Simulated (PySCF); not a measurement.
Finite-field polarisability of Ni²⁺ (nickel, charge +2)

[Ar] 3d8, high-spin 3F determinant. Computed with PySCF 2.14 in ANO-RCC-VTZP, with scalar relativity by spin-free X2C-1e. Frozen: [Ar]. Energy changes in a uniform field (μhartree):

```csv
axis,F (au),HF,MP2,CCSD,CCSD(T)
x,0.0089,-99.685,-112.946,-110.080,-112.130
x,0.0178,-398.826,-451.914,-440.443,-448.654
y,0.0089,-99.685,-112.946,-110.080,-112.130
y,0.0178,-398.826,-451.914,-440.443,-448.654
z,0.0089,-99.685,-112.946,-110.080,-112.130
z,0.0178,-398.826,-451.914,-440.443,-448.654
```

Q: Derive α along x at CCSD(T) from the two fields.

A: With ΔE = −αF²/2 − γF⁴/24, α = −(16 ΔE(F) − ΔE(2F))/(6F²) = 2.831 bohr³.

Q: And the mean polarisability at each level?

A: HF 2.517, MP2 2.852, CCSD 2.779, CCSD(T) 2.831 bohr³.

The basis has no added diffuse functions, which lowers α.
